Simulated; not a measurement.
**Molecular dynamics of C4H13Al**

Input file:

```yaml
crystal:
  periodic: [false, false, false]
  atoms:
    - { symbol: Al, position_ang: [0.037713, -0.384399, 0.067954] }
    - { symbol: C, position_ang: [0.174596, -0.158987, 2.18069] }
    - { symbol: H, position_ang: [-0.521179, -0.599166, 2.923415] }
    - { symbol: H, position_ang: [1.201277, -0.390054, 2.527077] }
    - { symbol: C, position_ang: [-0.042871, 1.356364, 2.153388] }
    - { symbol: H, position_ang: [0.118213, 1.814821, 3.15012] }
    - { symbol: H, position_ang: [0.656246, 1.865022, 1.457444] }
    - { symbol: H, position_ang: [-1.069781, 1.619185, 1.835603] }
    - { symbol: C, position_ang: [1.825277, -0.123542, -0.657221] }
    - { symbol: H, position_ang: [1.88326, -0.386473, -1.728751] }
    - { symbol: H, position_ang: [2.146967, 0.930952, -0.562624] }
    - { symbol: H, position_ang: [2.562879, -0.746008, -0.11873] }
    - { symbol: C, position_ang: [-1.709619, 0.200445, -0.555352] }
    - { symbol: H, position_ang: [-2.503018, -0.128976, 0.141688] }
    - { symbol: H, position_ang: [-1.76772, 1.303284, -0.624974] }
    - { symbol: H, position_ang: [-1.959131, -0.201669, -1.554016] }
    - { symbol: H, position_ang: [-0.134441, -2.096341, 0.542248] }
    - { symbol: H, position_ang: [-0.055773, -1.428257, 1.366245] }
basis:
  gaussian: { orbitals: "6-31G*" }
hamiltonian:
  xc: lda
md:
  timestep: 0.5
  n_steps: 200
  ensemble: nve
  temperature: 300.0
  initial_velocities: maxwell_boltzmann
  seed: 6060
```

Run as:

```bash
$ dft run input.yaml --threads 2 --pin off --max-ram 3072MiB --backend cpu --events-out ev --progress --plain --runs-dir out
```

It starts at the highest image of a converged band. Of that band: A structure lower than the first end lies on the path between it and the top, so the climb from that side starts below the end, which may itself be a saddle point or a shallow side well. A vibrational analysis at the climbing image gives one clearly imaginary mode, 1013i cm⁻¹: a first-order saddle point.

Output, in part (one step line in 7, the closing report, with atoms numbered from 0):

```
md step     0: t =     0.00 fs  T =   300.0 K  F+E_penalty+E_count = -10883.88415446 eV  E_kin = 0.620448 eV  conserved = -10883.26370646 eV  (30 SCF iters)
md step     7: t =     3.50 fs  T =   197.6 K  F+E_penalty+E_count = -10883.67042200 eV  E_kin = 0.408602 eV  conserved = -10883.26182008 eV  (29 SCF iters)
md step    14: t =     7.00 fs  T =   143.6 K  F+E_penalty+E_count = -10883.55906857 eV  E_kin = 0.297020 eV  conserved = -10883.26204868 eV  (30 SCF iters)
md step    21: t =    10.50 fs  T =   180.2 K  F+E_penalty+E_count = -10883.63575251 eV  E_kin = 0.372702 eV  conserved = -10883.26305005 eV  (29 SCF iters)
md step    28: t =    14.00 fs  T =   159.5 K  F+E_penalty+E_count = -10883.59151969 eV  E_kin = 0.329913 eV  conserved = -10883.26160693 eV  (30 SCF iters)
md step    35: t =    17.50 fs  T =   193.0 K  F+E_penalty+E_count = -10883.66171429 eV  E_kin = 0.399160 eV  conserved = -10883.26255439 eV  (29 SCF iters)
md step    42: t =    21.00 fs  T =   260.0 K  F+E_penalty+E_count = -10883.80017399 eV  E_kin = 0.537669 eV  conserved = -10883.26250515 eV  (29 SCF iters)
md step    49: t =    24.50 fs  T =   337.4 K  F+E_penalty+E_count = -10883.95971401 eV  E_kin = 0.697837 eV  conserved = -10883.26187656 eV  (29 SCF iters)
md step    56: t =    28.00 fs  T =   416.5 K  F+E_penalty+E_count = -10884.12446573 eV  E_kin = 0.861349 eV  conserved = -10883.26311660 eV  (29 SCF iters)
md step    63: t =    31.50 fs  T =   405.7 K  F+E_penalty+E_count = -10884.10106514 eV  E_kin = 0.838955 eV  conserved = -10883.26211015 eV  (29 SCF iters)
md step    70: t =    35.00 fs  T =   404.1 K  F+E_penalty+E_count = -10884.09819166 eV  E_kin = 0.835811 eV  conserved = -10883.26238026 eV  (29 SCF iters)
md step    77: t =    38.50 fs  T =   372.4 K  F+E_penalty+E_count = -10884.03325794 eV  E_kin = 0.770213 eV  conserved = -10883.26304447 eV  (29 SCF iters)
md step    84: t =    42.00 fs  T =   306.2 K  F+E_penalty+E_count = -10883.89495151 eV  E_kin = 0.633229 eV  conserved = -10883.26172300 eV  (29 SCF iters)
md step    91: t =    45.50 fs  T =   341.1 K  F+E_penalty+E_count = -10883.96792738 eV  E_kin = 0.705362 eV  conserved = -10883.26256564 eV  (29 SCF iters)
md step    98: t =    49.00 fs  T =   366.6 K  F+E_penalty+E_count = -10884.02076486 eV  E_kin = 0.758117 eV  conserved = -10883.26264785 eV  (29 SCF iters)
md step   105: t =    52.50 fs  T =   371.2 K  F+E_penalty+E_count = -10884.02953146 eV  E_kin = 0.767620 eV  conserved = -10883.26191135 eV  (29 SCF iters)
md step   112: t =    56.00 fs  T =   407.8 K  F+E_penalty+E_count = -10884.10608201 eV  E_kin = 0.843367 eV  conserved = -10883.26271465 eV  (29 SCF iters)
md step   119: t =    59.50 fs  T =   395.4 K  F+E_penalty+E_count = -10884.08002383 eV  E_kin = 0.817681 eV  conserved = -10883.26234284 eV  (29 SCF iters)
md step   126: t =    63.00 fs  T =   376.0 K  F+E_penalty+E_count = -10884.03967944 eV  E_kin = 0.777558 eV  conserved = -10883.26212163 eV  (30 SCF iters)
md step   133: t =    66.50 fs  T =   395.0 K  F+E_penalty+E_count = -10884.07964296 eV  E_kin = 0.816948 eV  conserved = -10883.26269466 eV  (30 SCF iters)
md step   140: t =    70.00 fs  T =   386.8 K  F+E_penalty+E_count = -10884.06230850 eV  E_kin = 0.799951 eV  conserved = -10883.26235740 eV  (29 SCF iters)
md step   147: t =    73.50 fs  T =   351.8 K  F+E_penalty+E_count = -10883.98997742 eV  E_kin = 0.727648 eV  conserved = -10883.26232952 eV  (30 SCF iters)
md step   154: t =    77.00 fs  T =   322.5 K  F+E_penalty+E_count = -10883.92922151 eV  E_kin = 0.666975 eV  conserved = -10883.26224631 eV  (30 SCF iters)
md step   161: t =    80.50 fs  T =   331.4 K  F+E_penalty+E_count = -10883.94771309 eV  E_kin = 0.685358 eV  conserved = -10883.26235523 eV  (29 SCF iters)
md step   168: t =    84.00 fs  T =   319.0 K  F+E_penalty+E_count = -10883.92231178 eV  E_kin = 0.659798 eV  conserved = -10883.26251410 eV  (29 SCF iters)
md step   175: t =    87.50 fs  T =   281.0 K  F+E_penalty+E_count = -10883.84325337 eV  E_kin = 0.581074 eV  conserved = -10883.26217965 eV  (29 SCF iters)
md step   182: t =    91.00 fs  T =   312.4 K  F+E_penalty+E_count = -10883.90863900 eV  E_kin = 0.646164 eV  conserved = -10883.26247509 eV  (29 SCF iters)
md step   189: t =    94.50 fs  T =   356.8 K  F+E_penalty+E_count = -10884.00062227 eV  E_kin = 0.737995 eV  conserved = -10883.26262768 eV  (29 SCF iters)
md step   196: t =    98.00 fs  T =   354.1 K  F+E_penalty+E_count = -10883.99473721 eV  E_kin = 0.732242 eV  conserved = -10883.26249551 eV  (29 SCF iters)
md step   200: t =   100.00 fs  T =   339.7 K  F+E_penalty+E_count = -10883.96469412 eV  E_kin = 0.702610 eV  conserved = -10883.26208386 eV  (29 SCF iters)
Total energy: -10883.96473431 eV, -399.9783265698 hartree
Atom 0 at     0.087277    -0.011298     0.268949 Å, force     0.033441    -0.367692    -1.409729 eV/Å
Atom 1 at     0.136761     0.053780     2.174750 Å, force     0.136948     0.566998     1.238919 eV/Å
Atom 2 at    -0.569912    -0.616819     2.711849 Å, force    -0.086755     0.083079    -0.300954 eV/Å
Atom 3 at     1.145366    -0.346578     2.462897 Å, force    -0.270202     0.401481     0.055432 eV/Å
Atom 4 at    -0.046952     1.516476     2.707017 Å, force     1.083038    -0.382844     0.342476 eV/Å
Atom 5 at     0.093608     1.554870     3.824837 Å, force    -0.030881     0.013529    -0.558410 eV/Å
Atom 6 at     0.755303     2.184667     2.272616 Å, force    -0.575557    -0.258900     0.279914 eV/Å
Atom 7 at    -1.031101     1.988197     2.517790 Å, force     0.035292    -0.259227    -0.261246 eV/Å
Atom 8 at     1.676106    -0.392085    -0.952420 Å, force    -0.513032     0.774199     1.046570 eV/Å
Atom 9 at     1.235091    -1.138070    -1.603046 Å, force    -0.054080    -0.958149    -0.400590 eV/Å
Atom 10 at     1.803354     0.451408    -1.651113 Å, force     0.253918     0.297936     0.081015 eV/Å
Atom 11 at     2.663845    -0.714284    -0.548125 Å, force    -0.452013     0.097365    -0.183847 eV/Å
Atom 12 at    -1.574888    -0.102915    -0.828959 Å, force     0.560199    -0.563230     1.066062 eV/Å
Atom 13 at    -2.250667     0.721491    -0.996658 Å, force    -0.202039     0.908122    -0.165766 eV/Å
Atom 14 at    -1.141348    -0.430615    -1.774159 Å, force    -0.250600    -0.251977    -0.653696 eV/Å
Atom 15 at    -2.246230    -0.887901    -0.409822 Å, force     0.328169    -0.121121    -0.177040 eV/Å
Atom 16 at    -0.178266    -4.068668    -1.171303 Å, force     0.102836     0.356601     0.115923 eV/Å
Atom 17 at    -0.376411    -4.756802    -1.409510 Å, force    -0.098680    -0.336171    -0.115035 eV/Å
Dipole moment:    -0.012779     0.026863     0.066328 e Å
```

All steps were run. The conserved energy stayed within 0.13 meV per atom of its start (net change 0.09 meV per atom), so the integration is sound. A run of 0.1 ps of so small a system gives no equilibrium averages. The orbitals stay closed-shell, which can raise the energy where a bond breaks towards radicals; this wasn't checked here.

Between its relaxed ends the band would form Al1–H17, C2–H18 and break Al1–C2, H17–H18. These pairs go: Al1–H17 1.78 → 4.31 Å, C2–H18 1.53 → 6.02 Å, Al1–C2 2.13 → 1.91 Å, H17–H18 1.06 → 0.75 Å. In the last frame they stand as before the step (other bonds may differ from the relaxed reactants and products). Also parted: Al1–H18 1.67 → 5.05 Å. It ends as C4H11Al + H2. Pairs count as bonded within 1.25 times the sum of covalent radii (0.12 Å more for H–H).

Last frame:

```xyz
18
Properties=species:S:1:pos:R:3
Al 0.087 -0.011 0.269
C 0.137 0.054 2.175
H -0.570 -0.617 2.712
H 1.145 -0.347 2.463
C -0.047 1.516 2.707
H 0.094 1.555 3.825
H 0.755 2.185 2.273
H -1.031 1.988 2.518
C 1.676 -0.392 -0.952
H 1.235 -1.138 -1.603
H 1.803 0.451 -1.651
H 2.664 -0.714 -0.548
C -1.575 -0.103 -0.829
H -2.251 0.722 -0.997
H -1.141 -0.431 -1.774
H -2.246 -0.888 -0.410
H -0.178 -4.069 -1.171
H -0.376 -4.757 -1.409
```

Time of the run: 12 min on 2 threads of Intel(R) Xeon(R) Processor @ 2.50GHz (Skylake/Cascade Lake), with other jobs on the host, peak memory 0.17 GiB.
